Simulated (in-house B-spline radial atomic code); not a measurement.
Spin-orbit splittings of orbital energies (j = l + 1/2 less j = l - 1/2) and ratios of mean radii (lower j over upper j) along the 84-electron series, configuration [Xe] 4f14 5d10 6s2 6p4. Computed with a radial B-spline atomic code at the basis-set limit: Dirac-Hartree-Fock, average of the configuration, finite nuclei.

```csv
ion,Z,splitting of 5d (eV),radius ratio of 5d,splitting of 4f (eV),radius ratio of 4f,splitting of 5p (eV),radius ratio of 5p
Po,84,3.6858,0.96712,6.1656,0.98646,27.906,0.9132
At+,85,4.168,0.96819,6.6812,0.98635,30.613,0.91254
Rn2+,86,?,?,?,?,?,?
Fr3+,87,5.2506,0.96973,7.8061,0.98608,36.677,0.911
Ra4+,88,?,?,?,?,?,?
Ac5+,89,6.4963,0.97061,9.064,0.98575,43.684,0.90916
Th6+,90,7.1833,0.97088,9.746,0.98557,47.569,0.90811
Pa7+,91,7.9149,0.97105,10.465,0.98538,51.728,0.90699
U8+,92,8.6926,0.97115,11.222,0.98518,56.17,0.90578
```

Task: Fill in the row of Rn2+.

Result: splitting of 5d (eV): 4.6894; radius ratio of 5d: 0.96905; splitting of 4f (eV): 7.2277; radius ratio of 4f: 0.98622; splitting of 5p (eV): 33.532; radius ratio of 5p: 0.91181.

Task: Fill in the row of Ra4+.

Result: splitting of 5d (eV): 5.8525; radius ratio of 5d: 0.97023; splitting of 4f (eV): 8.4179; radius ratio of 4f: 0.98592; splitting of 5p (eV): 40.057; radius ratio of 5p: 0.91012.

Task: With what power of Z does the column «splitting of 5d (eV)» change over this range?

Result: A fit of the logarithm of its size against log Z from Z = 84 to 92 has slope 9.42. An unscreened hydrogenic electron would give 4 at low Z; screening and relativity both raise the apparent power.

Time and hardware: 9 timed runs behind this took 1.4 to 1.8 s of wall time each (median 1.7 s), on one thread (processor not recorded).
